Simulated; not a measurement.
Reactions of `C[Si](F)(F)F`.

Computed with an electronic-structure code on PBE0-D4/def2-TZVP structures; ΔE is electronic, products minus reactants. CCSD(T)/CBS adds triple-zeta CCSD(T) − MP2 to the extrapolated MP2 energy (def2 sets, frozen cores). This one scheme is used for every species. DFT in def2-TZVPP. def2 core potentials past Kr. For Ga, Ge, I outer-core shells are correlated without core-valence functions, which leaves a few kJ/mol of doubt a bond. Scalar relativity is left out up to krypton. Each species was taken in one conformer, which may not be the lowest.

| reaction | PBE-D4 (kcal/mol) | ωB97M-V (kcal/mol) | B2PLYP (kcal/mol) | CCSD(T)/CBS(def2) (kcal/mol) |
| --- | --- | --- | --- | --- |
| `C[Si](F)(F)F` + HI → `F[Si](F)(F)I` + CH₄ | -14.1 | -12.9 | -13.1 | -13.9 |
| `C[Si](F)(F)F` + `[CH3][Ga]([F])[SH]` → `C[S][Ga]([CH3])[F]` + `F[SiH](F)F` | 18.7 | 20.1 | 19.0 | 18.8 |
| `C[Si](F)(F)F` + H₂ → `F[SiH](F)F` + CH₄ | -1.2 | -1.5 | -3.6 | -2.2 |
| `C[Si](F)(F)F` + `[CH3][Al]([F])[CH2]O` → `C[Si](F)(F)CO` + `[CH3][Al]([F])[F]` | -10.8 | -10.4 | -10.5 | -10.7 |
| `C[Si](F)(F)F` + `C=CCC#N` → `C[Si](F)(F)C#N` + `C=CCF` | 45.1 | 46.7 | 47.2 | 48.3 |
| `C[Si](F)(F)F` + `O=C=[N][Ge]([F])([F])[F]` → `C[Si](F)(F)N=C=O` + `[F][Ge]([F])([F])[F]` | 8.4 | 9.6 | 9.6 | 10.9 |
| `C[Si](F)(F)F` + `CC(C)(C)C[SiH3]` → `CC(C)(C)C[Si](C)(F)F` + `F[SiH3]` | 5.3 | 4.9 | 5.2 | 5.4 |
| `C[Si](F)(F)F` + `[CH3][Zn][NH2]` → `C[CH2][Zn][NH2]` + `F[SiH](F)F` | 18.9 | 19.9 | 18.7 | 18.7 |
| `C[Si](F)(F)F` + H₂O → `O[Si](F)(F)F` + CH₄ | -21.5 | -23.9 | -25.3 | -23.9 |
| `C[Si](F)(F)F` + `O=C=NBF` → `O=C=N[Si](F)(F)F` + `CBF` | 7.8 | 5.9 | 5.9 | 5.2 |

Largest T1 diagnostic: 0.016, for `O=C=NBF`.

Wall-clock times of runs on species here (2 to 23 atoms): PBE-D4/def2-TZVPP single point (27 runs), 0.1 to 12 s each on 2 to 6 threads, plus one NVIDIA H100 GPU for 2 of the runs; PBE0-D4/def2-TZVP vibrational analysis (23 runs), 0.15 s to 3.6 min each on 2 to 4 threads. They ran on various AMD EPYC, Arm Neoverse and Intel Xeon processors (where recorded). Some hosts and some GPUs were shared, and the program was a development build.
